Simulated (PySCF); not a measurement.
Molfile (atoms numbered from 1):
```
C7H9O2
     RDKit          3D

 18 17  0  0  0  0  0  0  0  0999 V2000
    3.0658    0.6828   -0.6666 C   0  0  0  0  0  0  0  0  0  0  0  0
    1.8326    0.6722   -0.1855 C   0  0  0  0  0  0  0  0  0  0  0  0
    1.3346   -0.2320    0.8779 C   0  0  0  0  0  0  0  0  0  0  0  0
    0.3927   -1.2683    0.2241 C   0  0  0  0  0  0  0  0  0  0  0  0
    0.8601   -2.3810   -0.0691 O   0  0  0  0  0  0  0  0  0  0  0  0
   -0.9386   -0.8892   -0.0058 C   0  0  0  0  0  0  0  0  0  0  0  0
   -1.5959    0.2885    0.3688 C   0  0  0  0  0  0  0  0  0  0  0  0
   -3.0944    0.3045    0.0013 C   0  0  0  0  0  0  0  0  0  0  0  0
   -1.1340    1.2833    0.9564 O   0  0  0  0  0  0  0  0  0  0  0  0
    3.3664    1.3375   -1.4709 H   0  0  0  0  0  0  0  0  0  0  0  0
    3.8284    0.0217   -0.2849 H   0  0  0  0  0  0  0  0  0  0  0  0
    1.0804    1.3348   -0.5935 H   0  0  0  0  0  0  0  0  0  0  0  0
    2.1576   -0.7654    1.3602 H   0  0  0  0  0  0  0  0  0  0  0  0
    0.7550    0.3420    1.6009 H   0  0  0  0  0  0  0  0  0  0  0  0
   -1.5468   -1.6426   -0.4960 H   0  0  0  0  0  0  0  0  0  0  0  0
   -3.2271    0.1277   -1.0650 H   0  0  0  0  0  0  0  0  0  0  0  0
   -3.6183   -0.4791    0.5479 H   0  0  0  0  0  0  0  0  0  0  0  0
   -3.5275    1.2689    0.2633 H   0  0  0  0  0  0  0  0  0  0  0  0
  1  2  2  0
  2  3  1  0
  3  4  1  0
  4  5  1  0
  4  6  2  0
  6  7  1  0
  7  8  1  0
  7  9  2  0
  1 10  1  0
  1 11  1  0
  2 12  1  0
  3 13  1  0
  3 14  1  0
  6 15  1  0
  8 16  1  0
  8 17  1  0
  8 18  1  0
M  CHG  1   5  -1
M  END
```

Geometry: GFN2-xTB; GIAO absolute shieldings from PySCF 2.14, gas phase, non-relativistic, averaged over equivalent atoms.

At wB97X/pcseg-1 (171 basis functions, 29 s wall time on 1 thread of an Arm Neoverse V1, shared host):
```tsv
atoms	σ (ppm)
C4	5.3
C7	8.8
C2	44.9
C1	91.9
C6	104.6
C3	144.4
C8	165.2
O5	-77.4
O9	-62.0
H12	25.23
H11	27.21
H10	27.51
H15	27.67
H13/H14	28.46
H16/H17/H18	30.28
```

Q: Predict the values at PBE0/pcSseg-1 on the same geometry.

A: 
```json
{"atoms": "C4", "σ at PBE0/pcSseg-1": "-0.4", "change": "-5.7"}
{"atoms": "C7", "σ at PBE0/pcSseg-1": "1.7", "change": "-7.1"}
{"atoms": "C2", "σ at PBE0/pcSseg-1": "32.6", "change": "-12.3"}
{"atoms": "C1", "σ at PBE0/pcSseg-1": "80.3", "change": "-11.6"}
{"atoms": "C6", "σ at PBE0/pcSseg-1": "91.0", "change": "-13.6"}
{"atoms": "C3", "σ at PBE0/pcSseg-1": "131.9", "change": "-12.5"}
{"atoms": "C8", "σ at PBE0/pcSseg-1": "154.2", "change": "-11.0"}
{"atoms": "O5", "σ at PBE0/pcSseg-1": "-125.4", "change": "-48.0"}
{"atoms": "O9", "σ at PBE0/pcSseg-1": "-110.5", "change": "-48.5"}
{"atoms": "H12", "σ at PBE0/pcSseg-1": "25.04", "change": "-0.19"}
{"atoms": "H11", "σ at PBE0/pcSseg-1": "27.08", "change": "-0.13"}
{"atoms": "H10", "σ at PBE0/pcSseg-1": "27.33", "change": "-0.18"}
{"atoms": "H15", "σ at PBE0/pcSseg-1": "27.20", "change": "-0.47"}
{"atoms": "H13/H14", "σ at PBE0/pcSseg-1": "28.14", "change": "-0.32"}
{"atoms": "H16/H17/H18", "σ at PBE0/pcSseg-1": "30.07", "change": "-0.21"}
```

The largest change is at O9 (ketone oxygen). Cost: 198 basis functions, 29 s wall time on 1 thread of an Arm Neoverse V1, shared host. The order of the carbon signals is the same at both levels.
